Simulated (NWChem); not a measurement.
```json
[
 {"": "A", "SMILES": "C=[SiH2]", "formula": "CH4Si", "geometry optimised at": "PBE0-D3(BJ)/def2-TZVP"},
 {"": "B", "SMILES": "[O]=[Pb]", "formula": "PbO, singlet", "geometry optimised at": "PBE0-D3(BJ)/def2-TZVP"},
 {"": "C", "SMILES": "[F][Sr][F]", "formula": "SrF2", "geometry optimised at": "PBE0/def2-SVP"},
 {"": "D", "SMILES": "[Cl][Hg][Cl]", "formula": "HgCl2", "geometry optimised at": "PBE0/def2-SVP"}
]
```

### Question
Rank by dipole moment, lowest first, as NWChem gives it at BP86/def2-SVP; def2 core potentials past Kr.

### Answer
D (0.00 D), A (0.46 D), B (3.68 D), C (5.65 D)
